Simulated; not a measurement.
Values are calculated unless marked as measured or tabulated.
U65+, configuration [Ar] 3d9.

Code: a radial shooting solver on a logarithmic mesh with Libxc functionals. Model: non-relativistic Kohn-Sham, LB94 model potential, spin-polarised, spherical densities, point nucleus; open shells are filled with parallel spins first (spin-orbit coupling, left out, can overturn this in heavy ions); relativity is left out, which matters for an element this heavy.

Energy parts (eV):
| part | energy |
|---|---|
| kinetic | 594326.49 |
| electron-nucleus | -1267320.06 |
| Hartree | 86324.88 |
(The LB94 potential has no energy functional, so no total or exchange-correlation energy is given.)

Orbitals (lengths in bohr, moments of r in powers of bohr; r(90%) holds 90 % of the orbital's charge):
| orbital | occ. | eigenvalue (eV) | r(90%) |
|---|---|---|---|
| 1s up | 1 | -104927.0 | 0.0292 |
| 1s down | 1 | -104927.3 | 0.0292 |
| 2s up | 1 | -21616.03 | 0.105 |
| 2s down | 1 | -21614.51 | 0.105 |
| 2p up | 3 | -21080.28 | 0.0929 |
| 2p down | 3 | -21079.72 | 0.0929 |
| 3s up | 1 | -8262.787 | 0.241 |
| 3s down | 1 | -8257.335 | 0.241 |
| 3p up | 3 | -8012.919 | 0.232 |
| 3p down | 3 | -8007.058 | 0.232 |
| 3d up | 5 | -7562.597 | 0.207 |
| 3d down | 4 | -7556.544 | 0.207 |

The highest occupied level is 3d down at -7556.5 eV. Summed over all electrons, <r^2> = 0.4608 bohr^2, which gives a Langevin (diamagnetic) susceptibility term of -0.365 x 10^-6 cm^3/mol. Spin moment in Bohr magnetons: 1. The electron density at the nucleus is 5.591e+05 e/bohr^3.

The run behind this took 0.11 s (wall time) on one thread (processor not recorded).
